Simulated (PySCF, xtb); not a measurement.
Ga(H)(OH)2(PH3) (GaH₆O₂P), SMILES P.[OH][GaH][OH] (of its parts, which are bonded in the computed structure), neutral, multiplicity 1. One conformer was computed; it need not be the lowest.

Harmonic wavenumbers (cm⁻¹) from GFN2-xTB run with xtb at its own minimum, in rising order: 46, 119, 141, 172, 183, 213, 244, 249, 277, 409, 436, 471, 550, 573, 609, 1046, 1078, 1100, 1847, 2327, 2383, 2398, 3710, 3716.

Question: What does PBE0-D3(BJ)/def2-SVP in PySCF give at its own minimum? (Estimate from the structure and the level; the computed values follow.)

Answer: 68, 106, 139, 149, 192, 265, 305, 324, 366, 555, 588, 668, 693, 794, 820, 987, 1109, 1117, 2005, 2440, 2486, 2501, 3904, 3927. Paired by order, the mean absolute difference is 100 cm⁻¹ and the zero-point energies are 34.7 and 37.9 kcal/mol.
